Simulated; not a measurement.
Two structures of C$_{2}$H$_{8}$BF, singlet, reached by relaxing down either side of one saddle point (PBE0-D4/def2-TZVP). Energies are electronic, without zero-point energy. Computed with an electronic-structure code (basis: def2-TZVPP and def2-QZVPP); correlated methods freeze the cores. Extrapolation: Hartree–Fock as exp(−7.88 √X), correlation as X^−2.97. First:

```
12
angstrom
B -0.0918 0.2598 1.1381
C -0.1142 -0.8050 0.0079
C -0.6846 -0.3765 -1.3379
H -0.8815 1.1615 1.1584
H 0.5789 0.0784 2.1227
H 1.9640 1.6841 1.2450
F 1.6131 1.6520 0.3910
H 0.8620 -1.2879 -0.1095
H -0.7507 -1.5965 0.4470
H -1.6813 0.0566 -1.2225
H -0.0531 0.3852 -1.8017
H -0.7611 -1.2119 -2.0386
```

Second:

```
12
angstrom
B -0.1027 1.1282 2.0023
C 0.3443 -0.9538 -0.3954
C -0.2477 -0.2116 -1.5803
H -1.2206 0.7386 2.1841
H 0.8603 0.7021 2.5720
H 1.2523 -0.4662 -0.0311
F 0.0737 2.1106 1.1410
H 0.6117 -1.9810 -0.6545
H -0.3679 -1.0138 0.4342
H -0.5075 0.8163 -1.3174
H 0.4587 -0.1688 -2.4125
H -1.1548 -0.7007 -1.9425
```

(1) Which bonds change from the first to the second?

(2) Give the saddle point's structure and its height above each. (Judge from chemistry; the value comes from the calculation.)

The T1 diagnostic stays at or below 0.011.

## Answers

(1) C₂H₇B ([BH2][CH2][CH3]) + HF → BH₂F ([BH2][F]) + C₂H₆ (CC); bonds formed: B1–F7, C2–H6; bonds broken: B1–C2, H6–F7.

(2) Computed: 19.77 kcal/mol above the first and 52.64 kcal/mol above the second (CCSD(T) at an estimated basis limit (MP2 extrapolated from triple and quadruple zeta, plus CCSD(T) − MP2 in triple zeta)).
| atom | x (Å) | y (Å) | z (Å) |
| --- | --- | --- | --- |
| B1 | -0.0031 | 0.5126 | 1.3009 |
| C2 | 0.1656 | -0.5866 | 0.0090 |
| C3 | -0.4657 | -0.2475 | -1.3356 |
| H4 | -1.0272 | 1.1182 | 1.2077 |
| H5 | 0.3483 | 0.0541 | 2.3454 |
| H6 | 1.0040 | 0.5458 | 0.2614 |
| F7 | 1.2233 | 1.5111 | 0.8063 |
| H8 | 1.1062 | -1.1438 | -0.1103 |
| H9 | -0.4578 | -1.2978 | 0.5659 |
| H10 | -1.4344 | 0.2340 | -1.1924 |
| H11 | 0.1566 | 0.4406 | -1.9131 |
| H12 | -0.6159 | -1.1409 | -1.9453 |

Labels in which every atom is bracketed show which atoms are joined, not bond orders.

For scale, one of the runs: CCSD(T)/def2-TZVPP, 236 basis functions (an equivalent command: `dft run in.yaml --threads 4`). Time: 110 s of wall clock on 4 CPU threads; the host was shared. Peak host memory: 4.6 GiB.
